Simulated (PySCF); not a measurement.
A PySCF script (with the pyscf-properties extension) for the NMR shieldings of SMILES F[Si@@H](Br)C1CC1, C₃H₆BrFSi, on a GFN2-xTB geometry:

```python
import basis_set_exchange as bse
import numpy as np
from pyscf import gto, dft
from pyscf.prop import nmr

atoms = """
F     1.777751   -2.231327   -0.224910
Si    1.303761   -0.888282    0.515048
Br    3.082627    0.415270    0.525729
C    -0.069272   -0.119315   -0.488316
C    -1.452247    0.015287    0.093698
C    -0.616727    1.230847   -0.109864
H     1.012544   -1.255025    1.882589
H    -0.033191   -0.327608   -1.553091
H    -2.293251   -0.149447   -0.562833
H    -1.623912   -0.329231    1.102952
H    -0.207690    1.727578    0.758164
H    -0.879195    1.910566   -0.906313
"""
names = dict.fromkeys(["F", "Si", "Br", "C", "H"], "pcSseg-1")
basis = {el: gto.basis.parse(bse.get_basis(n, elements=[el], fmt="nwchem")) for el, n in names.items()}
mol = gto.M(atom=atoms, basis=basis, charge=0, verbose=0)
mf = dft.RKS(mol, xc="PBE0")
mf.grids.level = 2
mf.grids.alignment = dft.numint.BLKSIZE   # the property module wants whole blocks of grid points
mf.conv_tol = 1e-9
mf.kernel()

calc = nmr.RKS(mf)   # GIAO
C = mf.mo_coeff
Co = C[:, mf.mo_occ > 0]
resp = mf.gen_response(singlet=True, hermi=2)
def vind(x):   # induced exchange potential for any number of trial vectors
    d = np.einsum("pi,xij,qj->xpq", C, 2 * x.reshape(-1, C.shape[1], Co.shape[1]), Co, optimize=True)
    return np.einsum("xpq,pi,qj->xij", resp(d - d.transpose(0, 2, 1)), C, Co, optimize=True).ravel()
mo1, _ = nmr.rhf.solve_mo1(calc, with_cphf=vind)
sigma = calc.kernel(mo1)
for i, s in enumerate(sigma):   # ppm
    w = np.linalg.eigvalsh((s + s.T) / 2)
    print("%2d %-2s iso %8.1f  s11 %8.1f  s22 %8.1f  s33 %8.1f" % (i, mol.atom_pure_symbol(i), w.mean(), *w))
```

Q: Give the expected output.

A: 
```
 0 F  iso    327.2  s11    282.1  s22    331.1  s33    368.5
 1 Si iso    321.7  s11    285.9  s22    315.1  s33    364.0
 2 Br iso   2523.3  s11   2191.6  s22   2536.6  s33   2841.7
 3 C  iso    183.3  s11    150.4  s22    172.4  s33    227.1
 4 C  iso    180.6  s11    155.9  s22    176.0  s33    209.7
 5 C  iso    183.9  s11    155.7  s22    180.8  s33    215.3
 6 H  iso     26.4  s11     22.3  s22     24.5  s33     32.3
 7 H  iso     31.4  s11     24.4  s22     28.2  s33     41.5
 8 H  iso     30.9  s11     24.8  s22     26.2  s33     41.6
 9 H  iso     31.1  s11     25.2  s22     28.3  s33     39.8
10 H  iso     31.4  s11     25.6  s22     29.1  s33     39.5
11 H  iso     30.9  s11     25.4  s22     26.1  s33     41.3
```

These numbers come from an equivalent density-fitted implementation of the same equations, which agrees with the script to about 0.01 ppm for H and up to a few tenths of a ppm for heavy atoms, so last digits may differ.

Relativistic effects, spin–orbit coupling among them, are left out; they matter for Br and for the light atoms bonded to it.

Size and cost of the density-fitted run: 163 basis functions, 40 s wall time on 1 thread of an Arm Neoverse N1, shared host; peak memory 0.7 GiB.
